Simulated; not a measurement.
Input:

Input:
```yaml
crystal:
  periodic: [false, false, false]
  atoms:
    - {symbol: Ge, position_ang: [-0.08477720, -0.07437620, -0.00531560]}
    - {symbol: O, position_ang: [-1.30740316, -1.14700261, -0.08197526]}
    - {symbol: F, position_ang: [-0.02643976, 1.54895718, -0.55155935]}
    - {symbol: F, position_ang: [1.49000595, -0.26495060, 0.64332616]}
basis:
  gaussian:
    orbitals: aug-cc-pVDZ
magnetization: {spin_polarized: false}
correlation: {method: ccsd_t, electrons: outside_noble_gas}
output: {forces: true}
```

Problem. Predict the final energy.

Solution. -2349.86818 Eh (CCSD(T)/aug-cc-pVDZ). The basis has 105 functions. 17 core orbitals are frozen, the Ge 3d shell among them. The run takes roughly 60 core-seconds.
